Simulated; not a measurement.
Results of a calculation; reference values are marked as such.
C V, configuration 1s1.5 2s0.5 (fractional occupations, a model configuration).

Code: a radial shooting solver on a logarithmic mesh with Libxc functionals. Model: non-relativistic Kohn-Sham, Wu-Cohen GGA, spin-polarised, spherical densities, point nucleus; open shells are filled with parallel spins first.

Energy parts (Ry):
part                      energy
total                  -53.78796
kinetic                 53.72569
electron-nucleus      -112.05376
Hartree                  9.93479
exchange-correlation    -5.39468

Orbitals (lengths in bohr, moments of r in powers of bohr):
| orbital | occ. | eigenvalue (Ry) | <r^4> | <r> | <r^2> |
|---|---|---|---|---|---|
| 1s up | 1 | -28.60949 | 0.02137 | 0.2603 | 0.09108 |
| 1s down | 0.5 | -27.76225 | 0.02239 | 0.2632 | 0.09319 |
| 2s up | 0.5 | -5.78896 | 4.035 | 1.155 | 1.558 |
| 2p up | 0 | -5.31361 | 3.098 | 1.030 | 1.279 |

The highest occupied level is 2s up at -78.763 eV. Summed over all electrons, <r^2> = 0.9168 bohr^2, which gives a Langevin (diamagnetic) susceptibility term of -0.726 x 10^-6 cm^3/mol. The electron density at the nucleus is 99.88 e/bohr^3. Spin moment in Bohr magnetons: 1. The spin density at the nucleus is 36.22 e/bohr^3 (1s 33.17, 2s 3.05), a Fermi contact field of 1.9e+03 T. Virial ratio -V/T = 2.00116. The density falls to 0.001 e/bohr^3 at r = 2.11 bohr.

Cost: the calculation behind this took 0.06 s of wall time on one thread (processor not recorded).
